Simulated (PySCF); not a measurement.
Mayer bond orders and bond lengths

Compound: C₃H₉NO₂Si₃.
Atom-mapped SMILES: `[O:1]=[C:2]([OH:3])[C:4]#[C:5][SiH2:6][N:7]([SiH3:8])[SiH3:9]` (hydrogens: H10 on O3; H11, H12 on Si6; H13, H14, H15 on Si8; H16, H17, H18 on Si9)

Cartesian coordinates in Å at the GFN2-xTB level; atoms count from 1:
```xyz
18
C3H9NO2Si3 angstrom
O      3.882    2.216    0.900
C      3.566    1.327    0.153
O      4.257    1.013   -0.953
C      2.417    0.479    0.330
C      1.430   -0.190    0.523
Si    -0.064   -1.252    0.828
N     -1.439   -0.513    0.057
Si    -1.707    1.210    0.225
Si    -2.739   -1.532   -0.518
H      5.024    1.600   -1.042
H     -0.243   -1.351    2.282
H      0.181   -2.549    0.199
H     -2.554    1.619   -0.893
H     -0.406    1.866    0.174
H     -2.384    1.477    1.499
H     -2.129   -2.704   -1.146
H     -3.515   -0.762   -1.485
H     -3.586   -1.945    0.607
```

Bond orders from the PBE0/pcSseg-1 density (PySCF). Geometry: GFN2-xTB, one conformer, isolated molecule.

(1) How far do the computed orders between heavy atoms stray from the drawn ones?

(2) Give the Mayer order of every bond, beside its length.

Results:

(1) The largest departure is 0.685, at C4–C5 (drawn triple, 2.315). Drawn single, order above 1.12: C2–O3 (1.190). Drawn single, order below 0.88: N7–Si8 (0.866). Drawn double or triple, more than 0.30 short of the drawn order: C4–C5 (2.315).

(2) 
| bond | drawn as | length (Å) | Mayer order |
| --- | --- | --- | --- |
| O1–C2 | double | 1.204 | 1.927 |
| C2–O3 | single | 1.341 | 1.190 |
| C2–C4 | single | 1.439 | 1.013 |
| C4–C5 | triple | 1.207 | 2.315 |
| C5–Si6 | single | 1.859 | 0.913 |
| Si6–N7 | single | 1.741 | 0.936 |
| N7–Si8 | single | 1.752 | 0.866 |
| N7–Si9 | single | 1.749 | 0.883 |
| O3–H10 | single | 0.970 | 0.926 |
| Si6–H11 | single | 1.468 | 0.930 |
| Si6–H12 | single | 1.462 | 0.931 |
| Si8–H13 | single | 1.461 | 0.945 |
| Si8–H14 | single | 1.458 | 0.947 |
| Si8–H15 | single | 1.467 | 0.932 |
| Si9–H16 | single | 1.462 | 0.944 |
| Si9–H17 | single | 1.460 | 0.946 |
| Si9–H18 | single | 1.468 | 0.929 |

Bonds between the same two heavy elements. C–O: lowest C2–O3 (1.190, 1.341 Å), highest O1–C2 (1.927, 1.204 Å). C–C: lowest C2–C4 (1.013, 1.439 Å), highest C4–C5 (2.315, 1.207 Å). N–Si: lowest N7–Si8 (0.866, 1.752 Å), highest Si6–N7 (0.936, 1.741 Å).

Problem. Sum the orders of all bonds at each heavy atom with more than one neighbour and set the sums beside the valence in the SMILES.

Solution. C2 4.130 (drawn 4), O3 2.116 (drawn 2), C4 3.328 (drawn 4), C5 3.228 (drawn 4), Si6 3.710 (drawn 4), N7 2.685 (drawn 3), Si8 3.690 (drawn 4), Si9 3.702 (drawn 4). Orders between atoms that aren't bonded are not in these sums.

The Mayer order sums products of elements of PS (density times overlap matrix) between the two atoms' basis functions, so it depends on the basis set.

The run behind these numbers computed NMR shieldings as well. Time: 84 s; peak memory 0.97 GiB. Hardware: one thread of an Arm Neoverse N1, no GPU, shared host with 64 logical CPUs at a one-minute load of 59.
